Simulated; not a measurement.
Results of a calculation; reference values are marked as such.
Ds0.375+, configuration [Ar] 3d9.625 4s2 4p6 4d10 4f14 5s2 5p6 5d10 5f14 6s2 6p6 6d9 7s1 (fractional occupations, a model configuration).

Code: a radial shooting solver on a logarithmic mesh with Libxc functionals. Model: Dirac Kohn-Sham, BLYP, spin-unpolarised, spherical densities, point nucleus; open shells are shared between the two j in proportion to 2j + 1.

Energy parts (eV):
part                       energy
total                 -1227617.79
kinetic                1755405.93
electron-nucleus      -3402899.17
Hartree                 438367.79
exchange-correlation    -18492.35

Orbitals (lengths in bohr, moments of r in powers of bohr; <r^-3> diverges for s and p1/2):
orbital   occ.  eigenvalue (eV)  <r^-3>  small-component weight
1s1/2        2        -183565.2       -                1.99e-01
2s1/2        2        -37017.23       -                4.89e-02
2p1/2        2        -35830.53       -                4.90e-02
2p3/2        4        -25993.80   69090                3.74e-02
3s1/2        2        -9880.596       -                1.71e-02
3p1/2        2        -9357.686       -                1.71e-02
3p3/2        4        -6982.250   18660                1.36e-02
3d3/2     3.85        -6246.239    3379                1.35e-02
3d5/2    5.775        -5832.863    2285                1.28e-02
4s1/2        2        -2794.927       -                6.65e-03
4p1/2        2        -2550.303       -                6.53e-03
4p3/2        4        -1876.615    5437                5.20e-03
4d3/2        4        -1519.225   961.2                4.97e-03
4d5/2        6        -1408.710   626.8                4.70e-03
4f5/2        6        -938.8138   170.5                4.36e-03
4f7/2        8        -906.2737   154.9                4.24e-03
5s1/2        2        -710.4767       -                2.49e-03
5p1/2        2        -604.2186       -                2.37e-03
5p3/2        4        -413.7995    1528                1.83e-03
5d3/2        4        -265.4536   242.3                1.59e-03
5d5/2        6        -238.2774   154.5                1.48e-03
5f5/2        6         -64.6604   30.04                1.05e-03
5f7/2        8         -59.1360   26.74                1.00e-03
6s1/2        2        -123.7277       -                7.13e-04
6p1/2        2         -87.1027       -                6.13e-04
6p3/2        4         -49.6512   277.5                4.06e-04
6d3/2      3.6         -10.9141   24.50                2.10e-04
6d5/2      5.4          -8.3336   13.94                1.76e-04
7s1/2        1         -11.1591       -                9.61e-05

The highest occupied level is 6d5/2 at -8.334 eV. The density falls to 0.001 e/bohr^3 at r = 4.32 bohr. Summed over all electrons, <r^2> = 75.80 bohr^2, which gives a Langevin (diamagnetic) susceptibility term of -60 x 10^-6 cm^3/mol.

The calculation behind this took 0.25 s (wall time) on one thread (processor not recorded).
